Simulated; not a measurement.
Mulliken charges of `OC(Cl)O[SiH3]` from PBE/def2-TZVPP (PBE0-D4/def2-TZVP geometry).

```tsv
atom	x (Å)	y (Å)	z (Å)	charge (e)
O1	-1.196	1.232	0.124	-0.255
C2	-0.058	0.853	0.783	0.183
Cl3	-0.228	1.085	2.563	-0.148
O4	0.275	-0.463	0.583	-0.269
Si5	0.553	-1.103	-0.928	0.338
H6	-1.932	0.702	0.453	0.197
H7	0.735	1.534	0.468	0.111
H8	-0.720	-1.353	-1.647	-0.057
H9	1.262	-2.376	-0.683	-0.044
H10	1.392	-0.162	-1.715	-0.057
```

Q: By hand: the dipole of these point charges (1 e Å = 4.8032 D).

A: Σ q r = (0.048, -0.067, -0.375) e Å, of length 0.384 e Å = 1.84 D.

Q: How does the dipole of the full density compare? (An estimate is asked.)

A: Computed: (-0.055, -0.149, -0.308) e Å, 1.66 D; the point charges give 1.11 times that, at 23° from its direction.

Point charges leave out the atoms' own dipoles, such as those of lone pairs, and Mulliken's split depends on the basis, so the two needn't agree.

Wall-clock times of runs on this molecule (10 atoms): PBE0-D4/def2-TZVPP single point, 3 s; PBE0-D4/def2-TZVP relaxation, 63 s; PBE0-D4/def2-TZVP vibrational analysis, 2.3 min. They ran on 4 threads of Arm Neoverse V1. The hosts were shared, so the times are rough. The program was a development build.
